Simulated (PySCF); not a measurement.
# What settings do to a single point of [Lu(HCN)2]3+

The sound run of [Lu(HCN)2]3+ (singlet in the valence; each metal's 4f electrons, 14 of them, lie in its core potential, out of spins and levels) uses PySCF 2.14.0, RKS TPSS, Lu lcecp-1-SVP with ECP60, N def2-SVP, C def2-SVP, H def2-SVP; non-relativistic Hamiltonian with scalar-relativistic core potentials where named; density fitting; no spin-orbit coupling, grid (50, 194), threshold 1e-8 Eh and 55 cycles, at the relaxed geometry:

```xyz
7

Lu   -0.0331   -1.3993    0.0000
N    -0.0044   -0.1878    1.8465
C     0.0101    0.4271    2.8415
H     0.0238    1.0092    3.7878
N    -0.0044   -0.1878   -1.8465
C     0.0101    0.4271   -2.8415
H     0.0238    1.0092   -3.7878
```

There Lu1 has a Mulliken charge of 2.10 e and the dipole about the centre of mass is 5.14 D. Each run below changes one thing and starts from free metal ions and neutral atoms unless it says otherwise; with 55 cycles, smearing, a level shift and second-order steps follow where DIIS fails, and their cycles count. Energy shifts count from the sound run. On f atoms grids over 110 angular points are at least (60, 302).

```
       change    outcome  cycles  energy shift (eV)  largest force component (eV/Å)  charge on Lu1 (e)  dipole about the centre of mass (D)
grid (30, 86)  converged      11             0.0003                            0.04               2.10                                 5.14
```

One further run converged with energy shift (eV) 2.89, largest force component (eV/Å) 7.28, charge on Lu1 (e) 2.19, dipole about the centre of mass (D) 5.61. Which change was it?
A. threshold 1e-05
B. charge changed by -3, spin kept, limit 75 cycles
C. all coordinates × 1.12

C.

And the other changes listed?


```csv
change,outcome,cycles,energy shift (eV),largest force component (eV/Å),charge on Lu1 (e),dipole about the centre of mass (D)
threshold 1e-05,converged,9,0.0000,0.00,2.10,5.13
"charge changed by -3, spin kept, limit 75 cycles",refused,–,–,–,–,–
```

Forces carry noise of the integration grid, about 0.01 to 0.03 eV/Å.

No frequency check is given that shows the relaxed geometry to be a minimum. An lcecp potential fixes the number of 4f electrons, so in runs with it no electron can move into or out of that shell.

Time and hardware: 5 of the runs behind this (PySCF; inputs of 7 atoms) took 3.1 s to 2.1 min of wall time each (median 5.4 s), on 2 threads of Intel Xeon 6975P-C (Granite Rapids). The hosts were shared with other jobs.
